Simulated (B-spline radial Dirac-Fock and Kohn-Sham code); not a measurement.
Satellites and hypersatellites of the K lines of Am³⁺

System: the Am³⁺ ion, 1s2 2s2 2p6 3s2 3p6 3d10 4s2 4p6 4d10 4f14 5s2 5p6 5d10 5f5 6s2 6p6 6d1 (an excited configuration).

Calculated with a radial finite-basis atomic code, using Dirac-Fock (average of configuration) total-energy differences with a finite nucleus, the Breit interaction including its frequency dependence, and self-energy and vacuum-polarisation corrections. Each two-hole energy is an average over J within one jj subconfiguration, not an observable level; in light atoms, where LS coupling holds, the j-resolved values are not observed lines, and for a K spectator the Kα1 hypersatellite is nearly forbidden. The model has no electron correlation.

Lines without a spectator: Kα2 (K-L2) 102018.8 eV, Kα1 (K-L3) 106459.3 eV, Kβ3 (K-M2) 119219.1 eV, Kβ1 (K-M3) 120259.5 eV. Shifts in eV with one spectator hole (a dash: not computed, or left out as unreliable):

| spectator hole | Kα2 | Kα1 | Kβ3 | Kβ1 |
| --- | --- | --- | --- | --- |
| K (1s) | +1485.9 | +1687.3 | +1951.6 | +2000.3 |
| L2 (2p1/2) | +213.9 | +315.3 | – | +534.1 |
| L3 (2p3/2) | +114.0 | +142.8 | +319.3 | – |
| M2 (3p1/2) | – | +55.0 | +91.3 | +109.8 |
| M3 (3p3/2) | +19.68 | – | +61.1 | +65.1 |
| M4 (3d3/2) | +5.43 | +3.35 | – | – |
| M5 (3d5/2) | -1.07 | +4.99 | – | – |
